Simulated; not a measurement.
Al(NHMe2)H3 (C2H10AlN). Charge 0, multiplicity 1. Geometry r2SCAN-D4/def2-SVP.

Cartesian coordinates in Å:
```
Al -1.5718 -0.4655 -0.8171
N 0.2196 0.3403 -0.1842
C 1.3177 -0.6387 -0.2773
C 0.1004 0.9146 1.1683
H 0.4118 1.1029 -0.8412
H 1.3912 -1.0072 -1.3097
H 1.0849 -1.4907 0.3784
H 2.2815 -0.1987 0.0316
H 1.0431 1.3875 1.4936
H -0.7103 1.6563 1.1794
H -0.1589 0.1083 1.8701
H -1.1506 -0.9514 -2.2913
H -2.5055 0.8401 -0.7123
H -1.7531 -1.5977 0.3117
```

Q: Estimate the orbital energies around the gap (eV) with PBE-D4/def2-SVP, PBE-D4/def2-TZVP, B97M-V/def2-TZVP, PBE0-D4/def2-TZVP, ωB97X-V/def2-TZVP.

A: 
```
orbital  PBE-D4/def2-SVP  PBE-D4/def2-TZVP  B97M-V/def2-TZVP  PBE0-D4/def2-TZVP  ωB97X-V/def2-TZVP
 HOMO−5           -10.01            -10.02            -10.54             -11.53             -14.11
 HOMO−4            -9.81             -9.81            -10.32             -11.30             -13.85
 HOMO−3            -9.12             -9.17             -9.62             -10.69             -13.39
 HOMO−2            -7.38             -7.43             -7.95              -8.82             -11.32
 HOMO−1            -6.05             -6.13             -6.55              -7.38              -9.86
   HOMO            -6.02             -6.10             -6.52              -7.35              -9.83
   LUMO            -0.33             -0.70             -0.58               0.12               2.00
 LUMO+1             0.88              0.44              0.55               1.22               3.03
 LUMO+2             1.08              0.62              0.77               1.42               3.23
 LUMO+3             1.43              0.90              1.01               1.69               3.51
 LUMO+4             1.84              1.31              1.52               2.19               4.10
 LUMO+5             1.96              1.54              1.71               2.39               4.32
```

Wall-clock times with 14 atoms in the input: PBE-D4/def2-SVP single point, 0.85 s; PBE-D4/def2-TZVP single point, 1.7 s; PBE0-D4/def2-TZVP single point, 1.8 s; wB97X-V/def2-TZVP single point, 5.5 s; B97M-V/def2-TZVP single point, 6.5 s. They ran on 4 threads of Arm Neoverse V2. Launch command: `dft run in.yaml --threads 4 --pin off --events-out ev --progress --plain --max-ram 3916MiB`. This isn't a like-for-like benchmark. The hosts were shared with other jobs. The program was a development build.
